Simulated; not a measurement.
Harmonic frequencies (cm⁻¹) at PBE0-D4/def2-TZVP from the program: 57, 90, 159, 272, 335, 344, 474, 521, 594, 613, 729, 866, 1924, 1942, 3897.

Each molecule was computed in one conformer, which needn't be the lowest.

Q: Which molecule is it?
A. `Cl[C]1=[CH][AlH]1`
B. `[OH][AlH][SbH][Cl]`
C. `B1OBSP1`
D. `NP(O)S`

A: B.

Wall times of runs on species here: PBE0-D4/def2-TZVP vibrational analysis (4 runs), 80 s to 3 min each. They ran on 2 threads of Arm Neoverse V1. Shared hosts; development build.
